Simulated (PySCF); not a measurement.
Gas-phase equilibrium of 1 mol SF6, 0.14 mol O2 at 1200 K and 0.100 bar, among 22 species (S2O, SO2, SF6, O2, F2, O, S2, SF, SOF2, S6, F, FO, O3, SO, S8, SF2, S, SF3, F2O, SF4, SF5, SO3). Only gases are allowed; each row takes one source of thermochemistry for all species, and Cantera finds the minimum.

Energies from PySCF, thermal terms from the rigid-rotor harmonic-oscillator model, ideal gas at 1 bar. S°(298 K) at PBE0/def2-TZVP differs from the NASA 1993 table for SF4 (-5 J/mol/K); whether the harmonic model or the table's entry is off was not settled. † marks an energy on the PBE0/def2-TZVP geometry and frequencies; other levels use their own. 6-31G* has spherical d functions here. Open shells (unrestricted) among the columns below: O2 (multiplicity 3), O (multiplicity 3, electronic degeneracy 9), S2 (multiplicity 3), SF (multiplicity 2, electronic degeneracy 4), F (multiplicity 2, electronic degeneracy 6), SO (multiplicity 3), S (multiplicity 3, electronic degeneracy 9); the rest are closed-shell singlets. Spin-orbit splitting is ignored; it lowers the true energy and changes the entropy of O, SF, F, S. The harmonic model lacks anharmonicity and excited electronic states, which grow with temperature; levels with a mode under 35 cm⁻¹ are left out.

Molecules larger than those listed are left out. Table species left out: FO2, FS2F (FSSF), SO2F2, S2F2 (SSF2).

With BLYP/def2-TZVP† thermochemistry: F 0.037, SF6 0.79, O2 0.12, S <1e-12, S2 <1e-12, SF4 0.035, O 1.4e-9, SOF2 0.00059, F2 0.018, SO <1e-12, SF <1e-12.

Question: How far does the composition move with the other sources (HF/6-31G*, HF/def2-TZVP†, r2SCAN/def2-TZVP†, LDA/def2-TZVP†, ωB97M-V/def2-TZVP†)?

Answer: 
```tsv
thermochemistry	x F	x SF6	x O2	x S	x S2	x SF4	x O	x SOF2	x F2	x SO	x SF
BLYP/def2-TZVP†	0.037	0.79	0.12	<1e-12	<1e-12	0.035	1.4e-9	0.00059	0.018	<1e-12	<1e-12
HF/6-31G*	0.84	<1e-12	4.0e-6	0.10	0.013	6.1e-11	0.031	3.1e-5	<1e-12	0.0086	0.0018
HF/def2-TZVP†	0.88	1.2e-11	4.3e-8	0.018	0.044	3.1e-7	0.0014	0.029	<1e-12	0.014	0.0060
r2SCAN/def2-TZVP†	0.0049	0.87	0.12	<1e-12	<1e-12	0.00064	4.5e-9	0.00090	6.5e-6	<1e-12	<1e-12
LDA/def2-TZVP†	1.8e-6	0.88	0.12	<1e-12	<1e-12	1.0e-5	<1e-12	1.7e-6	1.3e-5	<1e-12	<1e-12
ωB97M-V/def2-TZVP†	0.0087	0.87	0.12	<1e-12	<1e-12	0.00081	1.8e-8	0.0018	1.4e-5	<1e-12	<1e-12
```
The most sensitive of these is SF6: it spans a factor of 10^11.9 over these rows; at this temperature one factor of ten is RT ln 10 = 23 kJ/mol.
